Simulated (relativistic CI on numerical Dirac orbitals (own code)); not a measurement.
Method of calculation: Dirac-Coulomb-Breit CI, KLI orbitals optimised for each configuration, QED by a radiative potential, unscaled Slater integrals (own radial code, finite nucleus).

The strongest absorption lines from the ground level of an ion, among the configurations computed and to levels below about 375 eV (vacuum wavelength in Å, gf): 33.267 (11), 33.323 (5.6), 33.402 (0.72), 33.547 (11), 41.351 (0.9), 41.429 (0.23), 41.539 (0.42), 41.602 (0.79).

Which ion is it?
A. Fr45+
B. Pa49+
C. Pa51+
D. Pa47+

B. Pa49+ has 42 electrons and the ground level 4s2.4p6.4d6 3F_4; the strongest line goes to 4s2.4p6.4d5.4f 3G°_5. The pattern of lines fixes the number of electrons, and along that sequence the line energies rise steadily with the charge (about as its square where n changes within one kind of shell, about linearly where n is kept but much faster in heavy ions where fine structure, which grows about as Z⁴, sets the gap, and irregularly where shells cross), which fixes Z. Configurations outside the model, such as inner-shell arrays, can give stronger lines. At this charge energies of transitions that change n are usually good to better than 1 %, and those within a shell (Δn = 0) to a few per cent.

LS names give the leading component of a level, which can be under half, so a name can repeat, a term be missing and a line seem to break the LS rules.

Cost: the calculation behind this took 1.4 s of wall time on one thread (processor not recorded).
